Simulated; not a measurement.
C₃H₆As₂O₃Ru⁻, that is Ru(AsH3)2(CO)3 with one electron more. The state is a doublet with charge -1. Geometry PBE0-D4/def2-SVPD; atoms count from 1.

```csv
atom,x (Å),y (Å),z (Å)
Ru1,0.096,-0.167,-0.163
As2,1.719,-1.877,0.261
H3,3.172,-1.554,0.617
H4,2.101,-2.938,-0.775
H5,1.556,-2.892,1.394
As6,-1.848,1.988,-0.398
H7,-2.902,3.050,-0.929
H8,-1.108,3.088,0.349
H9,-2.747,1.681,0.791
C10,1.328,1.250,0.126
O11,2.112,2.092,0.325
C12,-1.043,-0.730,1.246
O13,-1.705,-1.110,2.129
C14,-0.267,-0.748,-1.945
O15,-0.463,-1.133,-3.028
```

In the def2 sets Ru takes a core potential; there is no spin–orbit coupling.

**Question.** Estimate the Mulliken populations from the PBE0/def2-TZVPD orbitals of the program.

**Answer.** 
| atom | charge (e) | spin (α − β) | d electrons |
| --- | --- | --- | --- |
| Ru1 | -0.43 | 0.60 | 6.76 |
| As2 | -0.58 | 0.07 | – |
| H3 | 0.17 | 0.01 | – |
| H4 | 0.17 | 0.01 | – |
| H5 | 0.17 | 0.00 | – |
| As6 | -0.70 | 0.14 | – |
| H7 | 0.19 | 0.14 | – |
| H8 | 0.19 | -0.01 | – |
| H9 | 0.19 | -0.01 | – |
| C10 | 0.23 | 0.01 | – |
| O11 | -0.34 | 0.01 | – |
| C12 | 0.24 | 0.01 | – |
| O13 | -0.34 | 0.00 | – |
| C14 | 0.17 | 0.01 | – |
| O15 | -0.33 | 0.01 | – |
Mulliken values depend strongly on the basis. With diffuse functions, as here, like atoms can get unlike values, and bond orders can come out too low or too high.

**Question.** Where does the spin sit?

**Answer.** Summed by element: Ru 0.60, As 0.21, H 0.14, C 0.03, O 0.02, of 1 unpaired in all. Largest on single atoms: Ru1 0.60, H7 0.14, As6 0.14.

**Question.** And the Mayer bond orders between heavy atoms (over 0.3)?

**Answer.** Ru1–As2 1.18 (2.40 Å); Ru1–As6 0.54 (2.91 Å); Ru1–C10 1.13 (1.90 Å); Ru1–C12 1.14 (1.90 Å); Ru1–C14 1.10 (1.91 Å); C10–O11 1.92 (1.17 Å); C12–O13 1.92 (1.17 Å); C14–O15 1.94 (1.17 Å).
